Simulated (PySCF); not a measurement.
A species of formula C8H14FP has this rotational fingerprint, computed with PBE0/pcSseg-1 in PySCF (dipole) on a GFN2-xTB geometry, gas phase:

```
Rotational constants : A = 1559, B = 1029, C = 818.1 MHz
Dipole components    : |μa| = 0.23 D, |μb| = 2.05 D, |μc| = 1.36 D
Inertial defect      : -197.61 u·Å²
κ                    : -0.43
```

Question: Which structure is it? (One computed conformer of each.)
A. `CC(C)(C)P1CCC=C1F`
B. `[CH3:1]/[C:2]([F:3])=[P:4]\[CH:5]1[CH2:6][CH2:7][CH2:8][CH2:9][CH2:10]1` with C2–P4–C5–C6 156°, P4–C5–C6–C7 180°, C5–C6–C7–C8 -58°, C6–C7–C8–C9 57°, C7–C8–C9–C10 -57°
C. `[CH3:1][CH2:2][C:3]([CH3:4])([CH3:5])[P:6]=[C:7]=[C:8]([CH3:9])[F:10]` with C1–C2–C3–C4 59°, C2–C3–P6–C7 -60°
D. `[CH3:1][CH2:2][CH2:3][P:4]1[CH2:5][C:6]([CH3:7])=[C:8]([F:9])[CH2:10]1` with C1–C2–C3–P4 -177°, C2–C3–P4–C5 -174°, C3–P4–C5–C6 81°, P4–C5–C6–C7 -168°, C6–C8–C10–P4 -13°, C3–P4–C10–C8 -80°

Answer: A. It is CC(C)(C)P1CCC=C1F, an asymmetric top, point group C1. The candidates at the same level (rigid rotor, commonest isotopes):

```tsv
SMILES	A (MHz)	B (MHz)	C (MHz)	μa (D)	μb (D)	μc (D)	Δ (u·Å²)	point group	rotor
CCCP1CC(C)=C(F)C1	1692	647.1	609.7	0.43	0.64	0.96	-250.78	C1	near-prolate asymmetric top
CCC(C)(C)P=C=C(C)F	1723	661.1	592.5	0.53	1.42	1.38	-204.73	C1	asymmetric top
CC(C)(C)P1CCC=C1F	1559	1029	818.1	0.23	2.05	1.36	-197.61	C1	asymmetric top
C/C(F)=P\C1CCCCC1	2517	575.3	518.8	2.00	1.97	1.27	-105.15	C1	near-prolate asymmetric top
```

`C/C(F)=P\C1CCCCC1` has A 61 % too high; `CCCP1CC(C)=C(F)C1` has B 37 % too low; `CCC(C)(C)P=C=C(C)F` has B 36 % too low. No structure here is proved a minimum.

Time and hardware: 4 timed runs behind this (PBE0/pcSseg-1 NMR shielding; inputs of 24 atoms) took 69 s to 2.7 min of wall time each, on one thread of various Arm Neoverse processors (where recorded). Some hosts were shared with other jobs, which can slow a run.
